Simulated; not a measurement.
System: C4H5, charge 0, multiplicity 2. 
Geometry from a B3LYP-D3(BJ)/def2-TZVP optimisation:
SMILES: [CH2]C1=CC1
```xyz
9

C      1.5995     0.1515    -0.1537
C      0.2550     0.0828     0.0121
C     -0.9022     0.5682     0.4947
C     -0.9983    -0.6972    -0.2803
H      2.1338    -0.6062    -0.7095
H      2.1689     0.9695     0.2686
H     -1.4378     1.3190     1.0464
H     -1.1757    -1.6355     0.2450
H     -1.4136    -0.6788    -1.2877
```
Charge 0, spin multiplicity 2.

Basis-set convergence of Hartree-Fock and MP2 correlation energies (hartree) with the program. Correlated levels leave the core frozen; radicals and triplets are spin-unrestricted; no spin-orbit term is included. No relativistic terms.

The UHF reference is spin-contaminated (<S^2> 0.19 over the pure value in the largest basis). 

```
basis    functions       E(HF)  E(corr, MP2)
-------  ---------  ----------  ------------
cc-pVDZ         81  -154.27557      -0.49495
cc-pVTZ        190           …             …
```

**Question.** What belongs in the gaps?

**Answer.** 
- cc-pVTZ, E(HF): -154.31711
- cc-pVTZ, E(corr, MP2): -0.60738
